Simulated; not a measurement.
Species: Ir+. Configuration: [Xe] 4f14 5d7 6s1.

Calculated with a radial shooting solver on a logarithmic mesh with Libxc functionals: scalar-relativistic Kohn-Sham, XLYP, spin-polarised, spherical densities, point nucleus; open shells are filled with parallel spins first (spin-orbit coupling, left out, can overturn this in heavy ions).

Energy parts (hartree):
total: -17829.2473
kinetic: 19828.3266
electron-nucleus: -44222.7277
Hartree: 6913.0235
exchange-correlation: -347.8696

Orbitals (lengths in bohr, moments of r in powers of bohr; r(90%) holds 90 % of the orbital's charge):
1s up: occ. 1; eigenvalue (hartree) -2798.801; r(90%) 0.0318; <r^4> 4.803e-07; <1/r> 92.26; <r^2> 0.0004192
1s down: occ. 1; eigenvalue (hartree) -2798.800; r(90%) 0.0318; <r^4> 4.803e-07; <1/r> 92.26; <r^2> 0.0004192
2s up: occ. 1; eigenvalue (hartree) -489.8482; r(90%) 0.114; <r^4> 0.00007115; <1/r> 21.60; <r^2> 0.006414
2s down: occ. 1; eigenvalue (hartree) -489.8412; r(90%) 0.114; <r^4> 0.00007115; <1/r> 21.60; <r^2> 0.006414
2p up: occ. 3; eigenvalue (hartree) -425.5419; r(90%) 0.108; <r^4> 0.00005699; <1/r> 19.36; <r^2> 0.005362
2p down: occ. 3; eigenvalue (hartree) -425.5361; r(90%) 0.108; <r^4> 0.00005699; <1/r> 19.36; <r^2> 0.005362
3s up: occ. 1; eigenvalue (hartree) -114.7916; r(90%) 0.279; <r^4> 0.002589; <1/r> 8.006; <r^2> 0.04147
3s down: occ. 1; eigenvalue (hartree) -114.7888; r(90%) 0.279; <r^4> 0.002589; <1/r> 8.006; <r^2> 0.04146
3p up: occ. 3; eigenvalue (hartree) -95.99370; r(90%) 0.286; <r^4> 0.002822; <1/r> 7.338; <r^2> 0.04243
3p down: occ. 3; eigenvalue (hartree) -95.99062; r(90%) 0.286; <r^4> 0.002822; <1/r> 7.338; <r^2> 0.04243
3d up: occ. 5; eigenvalue (hartree) -75.31912; r(90%) 0.269; <r^4> 0.002172; <1/r> 6.918; <r^2> 0.03516
3d down: occ. 5; eigenvalue (hartree) -75.31399; r(90%) 0.269; <r^4> 0.002172; <1/r> 6.918; <r^2> 0.03516
4s up: occ. 1; eigenvalue (hartree) -24.71634; r(90%) 0.607; <r^4> 0.05915; <1/r> 3.420; <r^2> 0.2022
4s down: occ. 1; eigenvalue (hartree) -24.70902; r(90%) 0.607; <r^4> 0.05914; <1/r> 3.419; <r^2> 0.2022
4p up: occ. 3; eigenvalue (hartree) -18.55239; r(90%) 0.654; <r^4> 0.07906; <1/r> 3.095; <r^2> 0.2308
4p down: occ. 3; eigenvalue (hartree) -18.54545; r(90%) 0.654; <r^4> 0.07901; <1/r> 3.095; <r^2> 0.2307
4d up: occ. 5; eigenvalue (hartree) -10.98890; r(90%) 0.715; <r^4> 0.1121; <1/r> 2.766; <r^2> 0.2649
4d down: occ. 5; eigenvalue (hartree) -10.98083; r(90%) 0.715; <r^4> 0.1118; <1/r> 2.766; <r^2> 0.2647
5s up: occ. 1; eigenvalue (hartree) -3.92251; r(90%) 1.40; <r^4> 1.692; <1/r> 1.375; <r^2> 1.076
5s down: occ. 1; eigenvalue (hartree) -3.87174; r(90%) 1.40; <r^4> 1.667; <1/r> 1.382; <r^2> 1.068
4f up: occ. 7; eigenvalue (hartree) -2.58444; r(90%) 0.871; <r^4> 0.2684; <1/r> 2.314; <r^2> 0.3526
4f down: occ. 7; eigenvalue (hartree) -2.57206; r(90%) 0.867; <r^4> 0.2621; <1/r> 2.318; <r^2> 0.3498
5p up: occ. 3; eigenvalue (hartree) -2.33667; r(90%) 1.65; <r^4> 3.252; <1/r> 1.163; <r^2> 1.460
5p down: occ. 3; eigenvalue (hartree) -2.27308; r(90%) 1.65; <r^4> 3.203; <1/r> 1.170; <r^2> 1.448
5d up: occ. 5; eigenvalue (hartree) -0.58827; r(90%) 2.60; <r^4> 20.20; <1/r> 0.7859; <r^2> 3.292
6s up: occ. 1; eigenvalue (hartree) -0.52038; r(90%) 3.91; <r^4> 100.5; <1/r> 0.4737; <r^2> 8.089
5d down: occ. 2; eigenvalue (hartree) -0.51422; r(90%) 2.66; <r^4> 22.83; <1/r> 0.7809; <r^2> 3.422
6s down: occ. 0; eigenvalue (hartree) -0.46913; r(90%) 4.10; <r^4> 119.5; <1/r> 0.4551; <r^2> 8.755

The highest occupied level is 5d down at -13.993 eV. For comparison, the ionisation energy in NIST's Atomic Spectra Database is 17.0 eV (semi-empirical). In exact Kohn-Sham theory the highest level is minus the ionisation energy, but local and semilocal functionals leave it too shallow, through self-interaction and a potential that decays too fast; potentials with the right tail come closer. Summed over all electrons, <r^2> = 52.35 bohr^2, which gives a Langevin (diamagnetic) susceptibility term of -41.5 x 10^-6 cm^3/mol. Spin moment in Bohr magnetons: 4.

Run on one thread of a shared host, so times are rough (Arm Neoverse V2): 0.32 s of CPU time, 0.32 s wall, 15 iterations on 2648 mesh points.
